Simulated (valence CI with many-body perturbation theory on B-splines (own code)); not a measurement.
Rn³⁵⁺: calculated level list

Level of theory: relativistic CI+MBPT: five valence electrons over a frozen Dirac-Fock core [Kr] 4d10, radial functions for each j: 7 s, 7 p, 7 d, 7 f, 4 g, 2 h, with the one-electron correlation potential Σ1, the two-electron term Σ2, the three-electron term Σ3, Breit, model QED; selected CI, second order for the rest, scaled by the run's own slope (own B-spline code, finite nucleus).

No measured spectrum was set against this ion. As an estimate, large intervals hold to a few tenths of a per cent, small ones and those within an open d or f shell to about a per cent. Among the levels kept, up to 960 cm⁻¹ of a level comes from second order outside the variational space, and about a tenth of that is noise between levels of different J, which matters for small intervals. Only levels of the ground parity were solved; by the run's estimate the other parity begins above the list, which can be wrong where configurations are misplaced.

Levels 46 to 90 of 194, with energies above the lowest level, (4f5/2^5) J=5/2. "Leading %" is the weight of the configuration and term that name the level; weights of strongly mixed levels are sums over their largest components and can fall short. In the jj column 3d3/2^4 stands for four electrons in 3d with j = 3/2. Lifetimes count E1, E2, E3, M1 and M2 decay at the calculated energies, and are blank where another channel may lead or the interval is too uncertain; long ones can be off by a factor of two.

```tsv
No.	Configuration	Term	J	E (cm⁻¹)	Leading %	g	Leading jj	Lifetime
46	4f5	2H°	11/2	201950	32	1.048	4f5/2^3 4f7/2^2 (64 %)	136 μs
47	4f5	6P°	7/2	203700	23	1.275	4f5/2^3 4f7/2^2 (68 %)	678 μs
48	4f5	2K°	15/2	205720	34	1.068	4f5/2^3 4f7/2^2 (56 %)	133 μs
49	4f5	4F°	9/2	205950	31	1.054	4f5/2^3 4f7/2^2 (64 %)	249 μs
50	4f5	4G°	7/2	207430	17	1.119	4f5/2^2 4f7/2^3 (50 %)	78.9 μs
51	4f5	4F°	5/2	210980	38	1.151	4f5/2^3 4f7/2^2 (77 %)	234 μs
52	4f5	4D°	3/2	214180	47	1.222	4f5/2^2 4f7/2^3 (64 %)	52.7 μs
53	4f5	4K°	17/2	216480	53	1.088	4f5/2^2 4f7/2^3 (94 %)	121 μs
54	4f5	4G°	5/2	217310	52	0.813	4f5/2^2 4f7/2^3 (70 %)	61.6 μs
55	4f5	2H°	11/2	217340	35	1.067	4f5/2^3 4f7/2^2 (70 %)	128 μs
56	4f5	2I°	13/2	219380	29	1.059	4f5/2^3 4f7/2^2 (82 %)	229 μs
57	4f5	4G°	9/2	220810	38	1.064	4f5/2^2 4f7/2^3 (54 %)	62.9 μs
58	4f5	4P°	1/2	224030	71	1.889	4f5/2^2 4f7/2^3 (65 %)	65.8 μs
59	4f5	4M°	19/2	225710	50	1.045	4f5/2^2 4f7/2^3 (91 %)	144 μs
60	4f5	4H°	7/2	226260	26	1.033	4f5/2^3 4f7/2^2 (48 %)	86.7 μs
61	4f5	4K°	15/2	227110	54	1.050	4f5/2^2 4f7/2^3 (96 %)	125 μs
62	4f5	4H°	9/2	229250	29	1.063	4f5/2^2 4f7/2^3 (68 %)	85.2 μs
63	4f5	4F°	9/2	234900	26	1.076	4f5/2^2 4f7/2^3 (62 %)	74.3 μs
64	4f5	4L°	19/2	235130	53	1.060	4f5/2^2 4f7/2^3 (96 %)	121 μs
65	4f5	4G°	11/2	235180	31	1.101	4f5/2^2 4f7/2^3 (49 %)	101 μs
66	4f5	2O°	21/2	235220	50	1.043	4f5/2^2 4f7/2^3 (85 %)	161 μs
67	4f5	4F°	7/2	236400	42	1.223	4f5/2^2 4f7/2^3 (70 %)	138 μs
68	4f5	4H°	13/2	240820	42	1.079	4f5/2^2 4f7/2^3 (71 %)	115 μs
69	4f5	2M°	17/2	242420	49	1.013	4f5/2^2 4f7/2^3 (89 %)	148 μs
70	4f5	2F°	5/2	244220	27	1.015	4f5/2^2 4f7/2^3 (69 %)	68.2 μs
71	4f5	4P°	1/2	244960	48	1.359	4f5/2^3 4f7/2^2 (67 %)	84.9 μs
72	4f5	4F°	3/2	246790	30	1.137	4f5/2^2 4f7/2^3 (56 %)	77.5 μs
73	4f5	4H°	11/2	247950	30	1.057	4f5/2^2 4f7/2^3 (69 %)	98.6 μs
74	4f5	4H°	7/2	249600	38	0.945	4f5/2^2 4f7/2^3 (44 %)	70.4 μs
75	4f5	4P°	5/2	252580	33	1.360	4f5/2^2 4f7/2^3 (75 %)	91.3 μs
76	4f5	4G°	9/2	254530	38	1.075	4f5/2^3 4f7/2^2 (50 %)	144 μs
77	4f5	2H°	11/2	255860	23	1.051	4f5/2^2 4f7/2^3 (74 %)	110 μs
78	4f5	2K°	13/2	255900	40	1.052	4f5/2^2 4f7/2^3 (65 %)	113 μs
79	4f5	4I°	15/2	257380	44	1.071	4f5/2^2 4f7/2^3 (77 %)	84.9 μs
80	4f5	4H°	7/2	260960	29	1.013	4f5/2^2 4f7/2^3 (42 %)	85.7 μs
81	4f5	4G°	5/2	261970	34	1.114	4f5/2^2 4f7/2^3 (69 %)	51.6 μs
82	4f5	4K°	17/2	262040	44	1.088	4f5/2^3 4f7/2^2 (59 %)	595 μs
83	4f5	2O°	23/2	262450	100	1.039	4f5/2^2 4f7/2^3 (100 %)	427 μs
84	4f5	4G°	11/2	265460	35	1.110	4f5/2^2 4f7/2^3 (48 %)	116 μs
85	4f5	4F°	3/2	266230	22	1.254	4f5/2^2 4f7/2^3 (57 %)	55.6 μs
86	4f5	2G°	7/2	266240	46	0.999	4f5/2^2 4f7/2^3 (86 %)	114 μs
87	4f5	2H°	9/2	267520	33	1.078	4f5/2^2 4f7/2^3 (70 %)	132 μs
88	4f5	4I°	13/2	268440	33	1.083	4f5/2^3 4f7/2^2 (56 %)	190 μs
89	4f5	2D°	3/2	269360	37	1.034	4f5/2^2 4f7/2^3 (67 %)	98.2 μs
90	4f5	4K°	15/2	269490	33	1.082	4f5/2^3 4f7/2^2 (40 %)	122 μs
```

Where two levels of one J and parity lie close, their mixing, g and order are uncertain.

Timing: the calculation behind this took 6.7 min (wall time) on one thread of Intel Xeon at 2.3 GHz. The host was shared with other jobs, which can slow a run.
